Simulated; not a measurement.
# A barrier at the coupled-cluster level

Start structure (Si₂H₇BrO, closed shell), relaxed at PBE0-D4/def2-TZVP:

Si1  (0.160, -0.612, 1.463)
H2  (1.586, -0.200, 1.613)
O3  (-0.593, 0.424, 0.458)
Si4  (-1.303, 0.679, -0.996)
H5  (-0.486, -0.565, 2.797)
H6  (0.121, -1.996, 0.925)
H7  (2.556, 0.053, -0.281)
Br8  (2.535, -0.067, -1.700)
H9  (-2.730, 1.025, -0.770)
H10  (-1.221, -0.547, -1.829)
H11  (-0.625, 1.805, -1.681)
(Å)

The step: Si₂H₆O ([SiH3][O][SiH3]) + HBr → Si₂H₅BrO ([SiH3][O][SiH2][Br]) + H₂; bonds formed: Si1–Br8, H2–H7; bonds broken: Si1–H2, H7–Br8. Basis: def2-TZVPP and def2-QZVPP; cores frozen in the correlated methods. Filled d shells of the heavier atoms are correlated. The def2 sets are not built for correlating such inner shells, so the correlated values are less sure here. Extrapolation: Hartree–Fock as exp(−7.88 √X), correlation as X^−2.97. Energies below are by CCSD(T) at an estimated basis limit (MP2 extrapolated from triple and quadruple zeta, plus CCSD(T) − MP2 in triple zeta).

Task: What are the electronic barrier and the energy of the step, from the start structure to the end structure? (An estimate is asked for; the value comes from the calculation.)

Result: The calculation gives: Barrier 31.88 kcal/mol; step energy -19.78 kcal/mol (downhill); reverse barrier, their difference, 51.66 kcal/mol. Barrier and step energy count from the start structure, the reverse barrier from the end structure.

The saddle point: One imaginary mode of 677i cm⁻¹.
```
   pair  start (Å)  saddle (Å)  end (Å)
Si1–Br8       3.99        2.75     2.22
  H2–H7       2.14        0.88     0.75
 Si1–H2       1.49        1.73     3.67
 H7–Br8       1.42        1.91     3.42
```

Zero-point energy (harmonic, PBE0-D4): ZPE is 38.86 kcal/mol at the start and 39.54 kcal/mol at the saddle, so the barrier goes from 31.88 to 32.56 kcal/mol.

T1 diagnostic: at most 0.011.

Labels in which every atom is bracketed show which atoms are joined, not bond orders.

For scale, one of the runs: CCSD(T)/def2-TZVPP, 261 basis functions, launched by `dft run in.yaml --threads 8 --pin off --events-out ev --progress --plain --max-ram 19148MiB`. Hardware: 8 CPU threads of an AMD EPYC 7B13, shared host. Wall time 92 s; peak host memory 6 GiB.
